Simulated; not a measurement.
U41+, configuration [Kr] 4d10 4f4 7f1 (not the ground configuration).

Method: scalar-relativistic Kohn-Sham, BLYP, spin-unpolarised, spherical densities, finite nucleus; Fermi nuclear charge, rms radius 5.8571 fm; computed with a radial shooting solver on a logarithmic mesh with Libxc functionals.

Energy parts (hartree):
total: -26918.7400
kinetic: 31784.4868
electron-nucleus: -64868.0898
Hartree: 6566.4884
exchange-correlation: -401.6254

Orbitals (lengths in bohr, moments of r in powers of bohr; r(max) is where P^2 peaks):
1s: occ. 2; eigenvalue (hartree) -4323.984; <1/r> 122.5; r(max) 0.008131; <r^4> 1.960e-07; <r^2> 0.0002620
2s: occ. 2; eigenvalue (hartree) -860.1973; <1/r> 28.90; r(max) 0.04832; <r^4> 0.00002683; <r^2> 0.003912
2p: occ. 6; eigenvalue (hartree) -725.9438; <1/r> 24.16; r(max) 0.04126; <r^4> 0.00002438; <r^2> 0.003495
3s: occ. 2; eigenvalue (hartree) -263.8280; <1/r> 10.71; r(max) 0.1365; <r^4> 0.0009262; <r^2> 0.02483
3p: occ. 6; eigenvalue (hartree) -226.4160; <1/r> 9.376; r(max) 0.1391; <r^4> 0.001093; <r^2> 0.02650
3d: occ. 10; eigenvalue (hartree) -194.1586; <1/r> 8.695; r(max) 0.1136; <r^4> 0.0008340; <r^2> 0.02199
4s: occ. 2; eigenvalue (hartree) -108.5966; <1/r> 4.913; r(max) 0.2970; <r^4> 0.01567; <r^2> 0.1057
4p: occ. 6; eigenvalue (hartree) -95.56333; <1/r> 4.392; r(max) 0.3143; <r^4> 0.02017; <r^2> 0.1192
4d: occ. 10; eigenvalue (hartree) -82.95359; <1/r> 4.051; r(max) 0.3120; <r^4> 0.02213; <r^2> 0.1225
4f: occ. 4; eigenvalue (hartree) -70.67040; <1/r> 3.784; r(max) 0.2607; <r^4> 0.01803; <r^2> 0.1063
7f: occ. 1; eigenvalue (hartree) -19.90972; <1/r> 0.9878; r(max) 1.575; <r^4> 6.996; <r^2> 2.294

The highest occupied level is 7f at -541.77 eV. The density falls to 0.001 e/bohr^3 at r = 2.36 bohr. Summed over all electrons, <r^2> = 5.329 bohr^2, which gives a Langevin (diamagnetic) susceptibility term of -4.22 x 10^-6 cm^3/mol.

Run time: the run behind this took 0.23 s (wall time) on one thread (processor not recorded).
